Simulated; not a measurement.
Input (PBE/def2-TZVP):

Input:
```yaml
crystal:
  periodic: [false, false, false]
  atoms:
    - {symbol: Ge, position_ang: [-0.00295088, -0.00102521, 0.06606827]}
    - {symbol: H, position_ang: [0.03968345, -1.12074649, -1.07507425]}
    - {symbol: H, position_ang: [0.05474478, 1.15355319, -1.03911028]}
basis:
  gaussian:
    orbitals: def2-TZVP
hamiltonian:
  xc: {name: PBE}
relax: {f_tol: 0.003, max_steps: 100}
```

End of the output:

```
the calculation of the forces begins
reference -56540.41567078 eV, -2077.8219514310 hartree; 17, 17 occupied and 43, 43 virtual orbitals, 446 factors
relax step   4: F+E_penalty+E_count = -56540.41564571 eV  Δ(F+E_penalty+E_count) = -3.470e-6 eV  max|allowed force component| = 9.390e-6 eV/Å  Δτ_max = 0.0008 Å  (16 SCF iters, accepted)
integrals: 0.01 GiB planned
446 factors; their error is unknown
mean field: 0.10 GiB planned
mean field evaluation 32: about -56540.4271 eV, gradient 2.4e-2 eV
mean field -56540.41564571 eV, -2077.8219505096 hartree, gradient 1.9e-5 eV, S^2 0.000000; 1 other end points of the search recorded, 0 dependent functions left out
the calculation of the forces begins
reference -56540.41567078 eV, -2077.8219514310 hartree; 17, 17 occupied and 43, 43 virtual orbitals, 446 factors
Total energy: -56540.41567078 eV, -2077.8219514310 hartree
Atom 0 at    -0.003400    -0.001181     0.076135 Å, force    -0.000000    -0.000000     0.000009 eV/Å
Atom 1 at     0.039907    -1.120902    -1.080111 Å, force     0.000000     0.000005    -0.000005 eV/Å
Atom 2 at     0.054971     1.153865    -1.044140 Å, force     0.000000    -0.000005    -0.000005 eV/Å
Dipole moment:    -0.002610    -0.000907     0.058441 e Å
```
